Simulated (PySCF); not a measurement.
## Spinor energies of Cm⁶²⁺ (curium, charge +62)

Start: [Ar] 3d10 4s2 4p4; 4p1/2 filled at m_j = -1/2, +1/2; 4p3/2 filled at m_j = +1/2, +3/2. Calculated with PySCF 2.14 in an even-tempered Gaussian basis (16 s from 11 bohr⁻², ratio 2.8; 14 p from 15 bohr⁻², ratio 2.8; 8 d from 26 bohr⁻², ratio 2.8; 4 f from 63 bohr⁻², ratio 3): generalised Hartree-Fock with the X2C-1e Hamiltonian and a Gaussian nucleus; one run each with spin-orbit coupling (SO) switched off, then screened by Boettger's factors.

| spinor shell | electrons | ε, spin-free (eV) | ε, screened SO (eV) | weight of nominal j (screened SO) | rms radius, screened SO (bohr) |
| --- | --- | --- | --- | --- | --- |
| 1s1/2 | 2 | -132893.6 | -132781.7 | 1.000 | 0.0143 |
| 2s1/2 | 2 | -28490.1 | -28451.2 | 1.000 | 0.0579 |
| 2p1/2 | 2 | -24064.5 | -27596.4 | 1.000 | 0.0483 |
| 2p3/2 | 4 | -24064.5 | -22842.3 | 1.000 | 0.0583 |
| 3s1/2 | 2 | -10000.8 | -9985.4 | 1.000 | 0.146 |
| 3p1/2 | 2 | -8754.0 | -9610.9 | 1.000 | 0.138 |
| 3p3/2 | 4 | -8754.0 | -8442.8 | 1.000 | 0.157 |
| 3d3/2 | 4 | -7750.7 | -7882.8 | 1.000 | 0.135 |
| 3d5/2 | 6 | -7750.7 | -7649.0 | 1.000 | 0.140 |
| 4s1/2 | 2 | -4770.0 | -4764.9 | 1.000 | 0.305 |
| 4p1/2 | 2 | -4337.3 | -4615.5 | 1.000 | 0.295 |
| 4p3/2 | 2 | -4337.3 | -4232.9 | 1.000 | 0.315 |

| quantity | spin-free | screened SO |
| --- | --- | --- |
| E (hartree) | -27931.53926 | -28053.61909 |
| M_J | 2 | 2 |
| ⟨J²⟩ | 6.000 | 6.001 |
| ⟨L²⟩ | 2.000 | 3.480 |
| ⟨S²⟩ | 2.000 | 1.545 |

Each row is a mean over spinors that exchange with the open shell spreads, by up to 24.414 eV (4s1/2).

Breit and QED terms are absent; they matter most for the inner s and p1/2 levels.

Densities and radii are taken from the X2C orbitals without a picture-change correction, which distorts them close to the nucleus.

Without spin-orbit coupling the j labels of p, d and f shells carry no meaning; the spin-free column gives the mean over the occupied spinors of each nl shell.

Timing: of two timed runs behind this, the shorter took 7.1 s of wall time and the longer 15 s, on one thread of AMD EPYC 7B13. The hosts were shared with other jobs, which can slow a run. Work shared with other runs, such as the integrals, isn't counted.
